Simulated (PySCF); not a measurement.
**Unknown compound**

The spectra below were simulated for a compound C$_{4}$H$_{7}$N$_{3}$.

$^{1}$H NMR (400 MHz, computed): δ 6.96 (m, 1H), 6.86 (m, 1H), 3.90 (s, 3H), 2.68 (br s, 2H).

$^{13}$C{$^{1}$H} NMR (computed): δ 139.8 (C), 128.9 (CH), 115.4 (CH), 39.9 (CH3).

Method: shieldings: GIAO PBE0/pcSseg-1, coordinates at the GFN2-xTB level, in PySCF 2.14 (one conformer, no solvent, averaged over atoms made equivalent by symmetry, fast rotation or ring inversion, relativity neglected).

Referencing at the same level of theory: $^{1}$H and $^{13}$C vs TMS.

Choose the structure that fits.
A. CCn1nccn1
B. Cc1cnn(C)n1
C. Cc1nncn1C
D. Cn1cc(N)cn1
E. CCc1cn[nH]n1

## Answers

D. 

- Rings plus π bonds: 3 (1 ring in the answer).
- 4 carbon signals for 4 carbons: no two carbons are equivalent.
- Carbon types of the structure: 1 × C, 2 × CH, 1 × CH3, leaving 2 H on heteroatoms.
- δC 139.8: aromatic carbon bearing nitrogen; an ipso carbon deshielded by its heteroatom.
- δC 128.9, 115.4: aromatic CH next to a ring nitrogen.
- δC 39.9: methyl carbon bonded to N; the inductive effect lowers its shielding.
- δH 3.90: hydrogen on a methyl carbon bonded to N; its carbon carries N, which withdraws density.
- δH 2.68: hydrogen on an aniline-type nitrogen; labile proton, position sensitive to the medium.

The others: Cc1cnn(C)n1 has carbons computed at 147.3, 139.0, 41.3, 12.8, with a different DEPT pattern; CCc1cn[nH]n1 has carbons computed at 155.3, 137.0, 23.6, 20.4, with a different DEPT pattern; CCn1nccn1 would give 3 carbon signals, not 4; Cc1nncn1C has carbons computed at 153.2, 147.2, 31.1, 12.6, with a different DEPT pattern.

The OH or NH signal is concentration- and solvent-dependent in practice; the value given is the gas-phase one. Shifts are as computed. Against solution values, carbons near 30 ppm lie about +3 ppm off and those near 130 ppm about +5 ppm (rms about the fit 2.1 ppm; single classes can miss by 10 ppm). Of 1328 compounds with measured shifts, 309 miss one by over three times the rms of a fit or turn the order of signals round; such compounds aren't used in these exercises. Signals without a measured value on file couldn't be tested in this way; 1H shifts scatter by 0.2 ppm about their fit, and single ones miss by 0.5 ppm. Multiplicities follow the n + 1 count of equivalent neighbours, as no J values were calculated; m marks all less simple cases, F and P coupling included.

Run times: 5 timed runs behind this (PBE0/pcSseg-1 NMR shielding; inputs of 14 atoms) needed 15 to 47 s of wall time each (median 18 s), on one thread of various Arm Neoverse and Intel Xeon processors (where recorded). Some hosts were shared, so the times are rough.
